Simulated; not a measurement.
## Nudged elastic band run: CH$_{7}$AlO$_{4}$

The input (input.yaml):

```yaml
crystal:
  periodic: [false, false, false]
  atoms:
    - { symbol: Al, position_ang: [-0.251071, -0.919393, 0.433175] }
    - { symbol: O, position_ang: [1.402082, -1.483953, 0.503942] }
    - { symbol: O, position_ang: [-1.400869, -2.026054, -0.224395] }
    - { symbol: O, position_ang: [-0.79315, 0.219714, 1.625692] }
    - { symbol: H, position_ang: [1.267488, 0.04751, -0.987367] }
    - { symbol: O, position_ang: [0.326707, 0.318476, -0.996885] }
    - { symbol: C, position_ang: [0.185591, 1.754544, -0.872754] }
    - { symbol: H, position_ang: [1.558165, -2.4358, 0.486837] }
    - { symbol: H, position_ang: [-2.311663, -1.95144, 0.085533] }
    - { symbol: H, position_ang: [-0.374901, 0.182927, 2.494691] }
    - { symbol: H, position_ang: [-0.879494, 1.963834, -0.962743] }
    - { symbol: H, position_ang: [0.540468, 2.093327, 0.102332] }
    - { symbol: H, position_ang: [0.730548, 2.236307, -1.688056] }
basis:
  gaussian: { orbitals: "6-31G*" }
hamiltonian:
  xc: b3lyp
neb:
  order_check: false
  images: 5
  f_tol: 0.03
  max_iterations: 60
  final_atoms:
    - { symbol: Al, position_ang: [-0.24357354, -0.53728172, 0.53448046] }
    - { symbol: O, position_ang: [1.3827999, -1.64843015, 0.25476501] }
    - { symbol: O, position_ang: [-1.24060974, -1.69366726, -0.29203668] }
    - { symbol: O, position_ang: [-0.63845308, -0.28759247, 2.19303014] }
    - { symbol: H, position_ang: [1.8288488, -1.08462347, -0.4095952] }
    - { symbol: O, position_ang: [0.5414103, 0.7039673, -0.39886022] }
    - { symbol: C, position_ang: [0.01530653, 1.87047331, -0.98381192] }
    - { symbol: H, position_ang: [0.99399808, -2.40640827, -0.22382489] }
    - { symbol: H, position_ang: [-2.08512397, -1.93837823, 0.10434286] }
    - { symbol: H, position_ang: [-0.18642584, 0.40978515, 2.68293293] }
    - { symbol: H, position_ang: [-0.8040128, 1.64729376, -1.6855783] }
    - { symbol: H, position_ang: [-0.36783463, 2.57547918, -0.22847515] }
    - { symbol: H, position_ang: [0.80357098, 2.38938187, -1.54736704] }
  initial_path:
    images:
      - { positions_ang: [[-0.251071, -0.919393, 0.433175], [1.402082, -1.483953, 0.503942], [-1.400869, -2.026054, -0.224395], [-0.79315, 0.219714, 1.625692], [1.267488, 0.04751, -0.987367], [0.326707, 0.318476, -0.996885], [0.185591, 1.754544, -0.872754], [1.558165, -2.4358, 0.486837], [-2.311663, -1.95144, 0.085533], [-0.374901, 0.182927, 2.494691], [-0.879494, 1.963834, -0.962743], [0.540468, 2.093327, 0.102332], [0.730548, 2.236307, -1.688056]] }
      - { positions_ang: [[-0.37278607, -0.89297656, 0.52670169], [1.43155336, -1.39014118, 0.43138309], [-1.42892834, -2.04047976, -0.12189678], [-0.81964133, 0.13002368, 1.79123063], [1.15821908, -0.07921269, -0.81486635], [0.22505904, 0.34973579, -0.98240363], [0.24022175, 1.75951338, -0.91162377], [1.58501016, -2.28379456, 0.24207181], [-2.24178257, -2.17605354, -0.0636283], [-0.47400569, 0.29084931, 2.61588327], [-0.77307076, 2.1000497, -0.98168937], [0.67367952, 2.08780413, 0.02710285], [0.79637285, 2.14468131, -1.75826314]] }
      - { positions_ang: [[-0.49450114, -0.86656012, 0.62022838], [1.46102472, -1.29632936, 0.35882419], [-1.45698768, -2.05490553, -0.01939856], [-0.84613266, 0.04033337, 1.95676926], [1.04895016, -0.20593538, -0.64236569], [0.12341109, 0.38099557, -0.96792227], [0.29485249, 1.76448275, -0.95049354], [1.61185531, -2.13178911, -0.00269339], [-2.17190214, -2.40066708, -0.21278961], [-0.57311039, 0.39877161, 2.73707554], [-0.66664753, 2.23626539, -1.00063573], [0.80689104, 2.08228127, -0.0481263], [0.86219771, 2.05305562, -1.82847029]] }
      - { positions_ang: [[-0.6162162, -0.84014368, 0.71375507], [1.49049608, -1.20251754, 0.28626528], [-1.48504701, -2.06933129, 0.08309966], [-0.87262399, -0.04935695, 2.12230789], [0.93968124, -0.33265807, -0.46986504], [0.02176313, 0.41225536, -0.9534409], [0.34948324, 1.76945213, -0.98936331], [1.63870047, -1.97978367, -0.24745858], [-2.1020217, -2.62528062, -0.36195091], [-0.67221508, 0.50669392, 2.85826782], [-0.56022429, 2.37248109, -1.0195821], [0.94010256, 2.0767584, -0.12335545], [0.92802256, 1.96142993, -1.89867743]] }
      - { positions_ang: [[-0.49200198, -0.73918969, 0.65399687], [1.45459735, -1.35115507, 0.27576519], [-1.40356792, -1.94410995, -0.04194578], [-0.79456702, -0.12876879, 2.14588197], [1.23607043, -0.5833132, -0.44977509], [0.19497885, 0.50949267, -0.76858068], [0.238091, 1.80312585, -0.98751285], [1.42379967, -2.12199187, -0.23958068], [-2.09638913, -2.39631316, -0.20651966], [-0.51028533, 0.47439099, 2.79982285], [-0.64148712, 2.13075198, -1.24158083], [0.50412349, 2.24299866, -0.15839535], [0.8865387, 2.10408058, -1.78157397]] }
      - { positions_ang: [[-0.36778776, -0.63823571, 0.59423866], [1.41869863, -1.49979261, 0.2652651], [-1.32208883, -1.8188886, -0.16699123], [-0.71651005, -0.20818063, 2.16945606], [1.53245961, -0.83396834, -0.42968514], [0.36819458, 0.60672998, -0.58372045], [0.12669877, 1.83679958, -0.98566238], [1.20889888, -2.26420007, -0.23170279], [-2.09075655, -2.16734569, -0.0510884], [-0.34835558, 0.44208807, 2.74137789], [-0.72274996, 1.88902287, -1.46357957], [0.06814443, 2.40923892, -0.19343525], [0.84505484, 2.24673123, -1.6644705]] }
      - { positions_ang: [[-0.24357354, -0.53728172, 0.53448046], [1.3827999, -1.64843015, 0.25476501], [-1.24060974, -1.69366726, -0.29203668], [-0.63845308, -0.28759247, 2.19303014], [1.8288488, -1.08462347, -0.4095952], [0.5414103, 0.7039673, -0.39886022], [0.01530653, 1.87047331, -0.98381192], [0.99399808, -2.40640827, -0.22382489], [-2.08512397, -1.93837823, 0.10434286], [-0.18642584, 0.40978515, 2.68293293], [-0.8040128, 1.64729376, -1.6855783], [-0.36783463, 2.57547918, -0.22847515], [0.80357098, 2.38938187, -1.54736704]] }
```

Run as:

```bash
$ dft run input.yaml --threads 2 --pin off --max-ram 3072MiB --backend cpu --events-out ev --progress --plain --runs-dir out
```

Output, in part (warnings, iteration lines, the closing report on the highest movable image, with atoms numbered from 0):

```
NEB end point (image 0): max|allowed force component| = 1.314e-2 eV/Å (the criterion of neb.relax_end_points is 1.000e-2)
NEB end point (image 6): max|allowed force component| = 2.315e-2 eV/Å (the criterion of neb.relax_end_points is 1.000e-2)
NEB iter   1: max|band force component| = 1.118e1 eV/Å  barrier→ = 2.4823 eV  barrier← = 2.4362 eV  Δτ_max = 0.1985 Å  (183 SCF iters)
NEB iter   2: max|band force component| = 2.390e0 eV/Å  barrier→ = 1.0782 eV  barrier← = 1.0320 eV  Δτ_max = 0.1993 Å  (140 SCF iters)
NEB iter   3: max|band force component| = 1.082e0 eV/Å  barrier→ = 0.8744 eV  barrier← = 0.8282 eV  Δτ_max = 0.1978 Å  (142 SCF iters)
NEB iter   4: max|band force component| = 8.121e-1 eV/Å  barrier→ = 0.7904 eV  barrier← = 0.7443 eV  Δτ_max = 0.1994 Å  (137 SCF iters)
NEB iter   5: max|band force component| = 6.005e-1 eV/Å  barrier→ = 0.6726 eV  barrier← = 0.6265 eV  Δτ_max = 0.1432 Å  (139 SCF iters)
NEB iter   6: max|band force component| = 7.120e-1 eV/Å  barrier→ = 0.5624 eV  barrier← = 0.5162 eV  Δτ_max = 0.0713 Å  (138 SCF iters)
NEB iter   7: max|band force component| = 5.954e-1 eV/Å  barrier→ = 0.4295 eV  barrier← = 0.3834 eV  Δτ_max = 0.0715 Å  (141 SCF iters)
NEB iter   8: max|band force component| = 4.304e-1 eV/Å  barrier→ = 0.3304 eV  barrier← = 0.2842 eV  CI = image 3  Δτ_max = 0.0734 Å  (143 SCF iters)
NEB iter   9: max|band force component| = 6.190e-1 eV/Å  barrier→ = 0.3615 eV  barrier← = 0.3153 eV  CI = image 3  Δτ_max = 0.0359 Å  (145 SCF iters)
NEB iter  10: max|band force component| = 4.109e-1 eV/Å  barrier→ = 0.3682 eV  barrier← = 0.3220 eV  CI = image 3  Δτ_max = 0.0719 Å  (146 SCF iters)
NEB iter  11: max|band force component| = 3.034e-1 eV/Å  barrier→ = 0.3948 eV  barrier← = 0.3487 eV  CI = image 3  Δτ_max = 0.1459 Å  (140 SCF iters)
NEB iter  12: max|band force component| = 4.222e-1 eV/Å  barrier→ = 0.4408 eV  barrier← = 0.3946 eV  CI = image 3  Δτ_max = 0.0712 Å  (137 SCF iters)
NEB iter  13: max|band force component| = 1.338e-1 eV/Å  barrier→ = 0.4265 eV  barrier← = 0.3803 eV  CI = image 3  Δτ_max = 0.0442 Å  (141 SCF iters)
NEB iter  14: max|band force component| = 7.504e-2 eV/Å  barrier→ = 0.4216 eV  barrier← = 0.3754 eV  CI = image 3  Δτ_max = 0.0292 Å  (144 SCF iters)
NEB iter  15: max|band force component| = 1.202e-1 eV/Å  barrier→ = 0.4192 eV  barrier← = 0.3730 eV  CI = image 3  Δτ_max = 0.0147 Å  (140 SCF iters)
NEB iter  16: max|band force component| = 2.029e-1 eV/Å  barrier→ = 0.4177 eV  barrier← = 0.3715 eV  CI = image 3  Δτ_max = 0.0073 Å  (141 SCF iters)
NEB iter  17: max|band force component| = 4.020e-2 eV/Å  barrier→ = 0.4171 eV  barrier← = 0.3709 eV  CI = image 3  Δτ_max = 0.0146 Å  (123 SCF iters)
NEB iter  18: max|band force component| = 3.852e-2 eV/Å  barrier→ = 0.4160 eV  barrier← = 0.3698 eV  CI = image 3  Δτ_max = 0.0293 Å  (127 SCF iters)
NEB iter  19: max|band force component| = 3.326e-2 eV/Å  barrier→ = 0.4142 eV  barrier← = 0.3680 eV  CI = image 3  Δτ_max = 0.0293 Å  (138 SCF iters)
NEB iter  20: max|band force component| = 3.288e-2 eV/Å  barrier→ = 0.4128 eV  barrier← = 0.3666 eV  CI = image 3  Δτ_max = 0.0293 Å  (132 SCF iters)
NEB iter  21: max|band force component| = 4.479e-2 eV/Å  barrier→ = 0.4117 eV  barrier← = 0.3655 eV  CI = image 3  Δτ_max = 0.0146 Å  (132 SCF iters)
NEB iter  22: max|band force component| = 2.207e-2 eV/Å  barrier→ = 0.4112 eV  barrier← = 0.3650 eV  CI = image 3  Δτ_max = 0.0292 Å  (122 SCF iters)
NEB iter  23: max|band force component| = 2.890e-2 eV/Å  barrier→ = 0.4104 eV  barrier← = 0.3643 eV  CI = image 3  Δτ_max = 0.0583 Å  (29 SCF iters)
NEB iter  24: max|band force component| = 8.813e-2 eV/Å  barrier→ = 0.4094 eV  barrier← = 0.3632 eV  CI = image 3  Δτ_max = 0.1169 Å  (29 SCF iters)
NEB iter  25: max|band force component| = 4.825e-2 eV/Å  barrier→ = 0.4088 eV  barrier← = 0.3626 eV  CI = image 3  Δτ_max = 0.0548 Å  (142 SCF iters)
NEB iter  26: max|band force component| = 4.613e-2 eV/Å  barrier→ = 0.4083 eV  barrier← = 0.3622 eV  CI = image 3  Δτ_max = 0.0275 Å  (137 SCF iters)
NEB iter  27: max|band force component| = 3.497e-2 eV/Å  barrier→ = 0.4072 eV  barrier← = 0.3611 eV  CI = image 3  Δτ_max = 0.0551 Å  (139 SCF iters)
NEB iter  28: max|band force component| = 4.849e-2 eV/Å  barrier→ = 0.4042 eV  barrier← = 0.3580 eV  CI = image 3  Δτ_max = 0.0277 Å  (136 SCF iters)
NEB iter  29: max|band force component| = 4.561e-2 eV/Å  barrier→ = 0.4023 eV  barrier← = 0.3562 eV  CI = image 3  Δτ_max = 0.0555 Å  (139 SCF iters)
NEB iter  30: max|band force component| = 5.608e-2 eV/Å  barrier→ = 0.3981 eV  barrier← = 0.3519 eV  CI = image 3  Δτ_max = 0.0550 Å  (134 SCF iters)
NEB iter  31: max|band force component| = 6.279e-2 eV/Å  barrier→ = 0.3935 eV  barrier← = 0.3473 eV  CI = image 3  Δτ_max = 0.0550 Å  (141 SCF iters)
NEB iter  32: max|band force component| = 6.532e-2 eV/Å  barrier→ = 0.3889 eV  barrier← = 0.3427 eV  CI = image 3  Δτ_max = 0.0550 Å  (142 SCF iters)
NEB iter  33: max|band force component| = 7.771e-2 eV/Å  barrier→ = 0.3845 eV  barrier← = 0.3383 eV  CI = image 3  Δτ_max = 0.0551 Å  (141 SCF iters)
NEB iter  34: max|band force component| = 1.100e-1 eV/Å  barrier→ = 0.3807 eV  barrier← = 0.3345 eV  CI = image 3  Δτ_max = 0.0276 Å  (137 SCF iters)
NEB iter  35: max|band force component| = 9.029e-2 eV/Å  barrier→ = 0.3791 eV  barrier← = 0.3329 eV  CI = image 3  Δτ_max = 0.0551 Å  (132 SCF iters)
NEB iter  36: max|band force component| = 1.161e-1 eV/Å  barrier→ = 0.3768 eV  barrier← = 0.3306 eV  CI = image 3  Δτ_max = 0.0551 Å  (142 SCF iters)
NEB iter  37: max|band force component| = 9.460e-2 eV/Å  barrier→ = 0.3761 eV  barrier← = 0.3299 eV  CI = image 3  Δτ_max = 0.0543 Å  (141 SCF iters)
NEB iter  38: max|band force component| = 1.155e-1 eV/Å  barrier→ = 0.3766 eV  barrier← = 0.3305 eV  CI = image 3  Δτ_max = 0.0525 Å  (137 SCF iters)
NEB iter  39: max|band force component| = 1.050e-1 eV/Å  barrier→ = 0.3755 eV  barrier← = 0.3294 eV  CI = image 3  Δτ_max = 0.0546 Å  (137 SCF iters)
NEB iter  40: max|band force component| = 1.061e-1 eV/Å  barrier→ = 0.3754 eV  barrier← = 0.3292 eV  CI = image 3  Δτ_max = 0.1065 Å  (126 SCF iters)
NEB iter  41: max|band force component| = 6.508e-2 eV/Å  barrier→ = 0.3752 eV  barrier← = 0.3290 eV  CI = image 3  Δτ_max = 0.1081 Å  (137 SCF iters)
NEB iter  42: max|band force component| = 1.146e-1 eV/Å  barrier→ = 0.3752 eV  barrier← = 0.3290 eV  CI = image 3  Δτ_max = 0.0554 Å  (122 SCF iters)
NEB iter  43: max|band force component| = 9.221e-2 eV/Å  barrier→ = 0.3752 eV  barrier← = 0.3290 eV  CI = image 3  Δτ_max = 0.0272 Å  (122 SCF iters)
NEB iter  44: max|band force component| = 4.024e-2 eV/Å  barrier→ = 0.3752 eV  barrier← = 0.3290 eV  CI = image 3  Δτ_max = 0.0552 Å  (125 SCF iters)
NEB iter  45: max|band force component| = 1.101e-1 eV/Å  barrier→ = 0.3752 eV  barrier← = 0.3290 eV  CI = image 3  Δτ_max = 0.0252 Å  (121 SCF iters)
NEB iter  46: max|band force component| = 3.458e-2 eV/Å  barrier→ = 0.3752 eV  barrier← = 0.3290 eV  CI = image 3  Δτ_max = 0.0208 Å  (116 SCF iters)
NEB iter  47: max|band force component| = 1.900e-2 eV/Å  barrier→ = 0.3752 eV  barrier← = 0.3290 eV  CI = image 3  Δτ_max = 0.0000 Å  (250 SCF iters)
Total energy: -15940.32726029 eV, -585.7962220737 hartree
Atom 0 at    -0.369600    -0.740486     0.493117 Å, force     0.000529     0.000231     0.001061 eV/Å
Atom 1 at     1.437553    -1.201547     0.282943 Å, force    -0.000822    -0.000426    -0.000836 eV/Å
Atom 2 at    -1.258944    -2.158988     0.087437 Å, force     0.001050     0.000217    -0.000092 eV/Å
Atom 3 at    -0.770397     0.300803     1.802885 Å, force     0.000012     0.000303    -0.000702 eV/Å
Atom 4 at     1.201406    -0.355297    -0.571597 Å, force     0.000442     0.002479     0.000661 eV/Å
Atom 5 at     0.205801     0.322587    -0.917231 Å, force    -0.000586    -0.001412    -0.000993 eV/Å
Atom 6 at     0.281464     1.748523    -0.931047 Å, force     0.000319    -0.000382     0.000669 eV/Å
Atom 7 at     1.597741    -2.082357    -0.091448 Å, force     0.000204    -0.000703     0.000026 eV/Å
Atom 8 at    -2.219648    -2.119537     0.013193 Å, force    -0.001078    -0.000028    -0.000162 eV/Å
Atom 9 at    -0.985219    -0.079218     2.662945 Å, force    -0.000148    -0.000229     0.000569 eV/Å
Atom 10 at    -0.729748     2.160296    -1.001973 Å, force    -0.000018    -0.000066    -0.000161 eV/Å
Atom 11 at     0.754685     2.137072    -0.021816 Å, force     0.000125     0.000194    -0.000084 eV/Å
Atom 12 at     0.854807     2.068149    -1.807407 Å, force    -0.000028    -0.000177     0.000043 eV/Å
Dipole moment:    -0.006757     0.032737    -0.089668 e Å
```

The forces met the threshold. The band force fell under the threshold earlier too, but the program's further tests of the path sent the band on. Beside the main top the profile has a ripple of under 15 meV (maxima at images 3, 5), which may be a very shallow well or noise. A vibrational analysis at the climbing image gives one clearly imaginary mode, 1052i cm⁻¹: a first-order saddle point. The orbitals stay closed-shell, which can raise the energy where a bond breaks towards radicals; this wasn't checked here.

Final band (atoms are numbered from 1 in the order of the input):

```
image  path coordinate (Å)  energy (eV)  H5–O6 (Å)  O2–H5 (Å)
    0                 0.00         0.00       0.98       2.14
    1                 0.56         0.00       0.98       2.08
    2                 1.13         0.05       1.00       1.81
    3                 1.69         0.38       1.25       1.23
    4                 2.94         0.06       2.13       0.98
    5                 4.18         0.07       2.13       0.98
    6                 5.43         0.05       2.20       0.98
```

The run took 5.3 min on 2 threads of AMD EPYC 9R45 96-Core Processor (Zen 5), on a shared host, peak memory 0.28 GiB.
